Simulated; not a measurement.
Reaction (cleavage of the Si–Al bond): `[CH3][AlH][SiH2]F` + `N[SiH](O)O` → `O[SiH](O)N[SiH2]F` + `[CH3][AlH2]`

Gas-phase electronic energies from the program, PBE0-D4/def2-TZVP geometries. CCSD(T)/CBS is the MP2 limit (def2-TZVPP, def2-QZVPP) plus CCSD(T) − MP2 in def2-TZVPP, frozen cores. This one scheme is used for every species. DFT in def2-TZVPP. B3LYP here is the variant with VWN-RPA as its local correlation; programs differ in this. Each species was taken in one conformer, which may not be the lowest.

`[CH3][AlH][SiH2]F`:

Cartesian coordinates in Å:
```
C -1.814 -0.010 0.649
Al -0.470 0.257 -0.738
Si 1.926 -0.111 -0.255
F 2.140 -0.561 1.283
H -1.590 0.606 1.527
H -1.801 -1.049 0.998
H -2.828 0.223 0.317
H -0.858 0.712 -2.214
H 2.536 -1.178 -1.103
H 2.759 1.111 -0.464
```

`N[SiH](O)O`:

Z-matrix (Å, degrees):
```
Si
O 1 1.639
O 1 1.639 2 116.1
N 1 1.714 2 107.1 3 -119.6
H 1 1.475 2 104.4 3 114.2
H 2 0.959 1 117.1 3 74.9
H 3 0.959 1 117.0 2 -75.2
H 4 1.008 1 119.6 2 171.6
H 4 1.008 1 119.6 2 -46.2
```

`O[SiH](O)N[SiH2]F`:

Cartesian coordinates in Å:
```
O 1.798 1.109 -1.397
Si 1.216 0.495 0.003
O 1.489 -1.097 0.260
N -0.499 0.701 0.054
Si -1.623 -0.450 0.625
F -1.563 -1.770 -0.294
H 1.413 0.810 -2.223
H 1.957 1.210 1.054
H 0.980 -1.744 -0.234
H -0.877 1.541 -0.359
H -1.305 -0.922 1.989
H -2.987 0.117 0.520
```

`[CH3][AlH2]`:

Cartesian coordinates in Å:
```
C -0.556 0.618 -0.333
Al 0.679 -0.707 0.392
H -0.239 1.000 -1.306
H -1.541 0.159 -0.480
H -0.704 1.465 0.342
H 1.553 -1.615 -0.577
H 0.807 -0.919 1.962
```

```
         level  ΔE (kJ/mol)  difference from CCSD(T)/CBS
       PBE0-D4        -74.6                         13.0
      B3LYP-D4        -86.6                          1.0
           PBE        -63.1                         24.5
        r2SCAN        -83.3                          4.3
         B3LYP        -79.2                          8.4
 HF/def2-TZVPP        -96.4                         -8.8
MP2/def2-TZVPP        -97.6                        -10.0
 HF/def2-QZVPP        -97.2                         -9.6
MP2/def2-QZVPP        -97.2                         -9.6
  HF/CBS(def2)        -97.4                         -9.8
   CCSD(T)/CBS        -87.6                            0
```

Largest T1 diagnostic among the species: 0.012.

From PBE to PBE0 (25 % exact exchange), in def2-TZVPP and without D4, ΔE moves by −7.6 kJ/mol. The D4 term adds −7.3 kJ/mol with B3LYP and −3.9 kJ/mol with PBE0; it sums over pairs of atoms, weighted by their polarisabilities, and B3LYP, whose exchange is more repulsive, gets the larger term.

CCSD(T)/CBS has its own doubt, a few kJ/mol and more with outer-core shells, so smaller differences from it don't rank the levels.

Wall times of runs on species here (7 to 12 atoms): PBE0-D4/def2-TZVPP single point (4 runs), 1.2 to 14 s each on 2 threads, plus one NVIDIA H100 GPU for one of the runs; B3LYP-D4/def2-TZVPP single point (4 runs), 1.7 to 13 s each on 2 threads, plus one NVIDIA H100 GPU for one of the runs; CCSD(T)/def2-TZVPP single point (4 runs), 2 s to 1.7 min each on 2 threads, plus one NVIDIA H100 GPU for 2 of the runs; PBE0-D4/def2-TZVP relaxation (4 runs), 4.3 to 74 s each on 2 threads, plus one NVIDIA H100 GPU for one of the runs; PBE0-D4/def2-TZVP vibrational analysis (3 runs), 36 s to 2.4 min each on 2 threads; CCSD(T)/def2-QZVPP single point (2 runs), 16 s to 6.2 min each on 2 threads, plus one NVIDIA H100 GPU for one of the runs. They ran on AMD EPYC 7R13 or Arm Neoverse V2 (where recorded). Some hosts and some GPUs were shared with other jobs. The program was a development build.
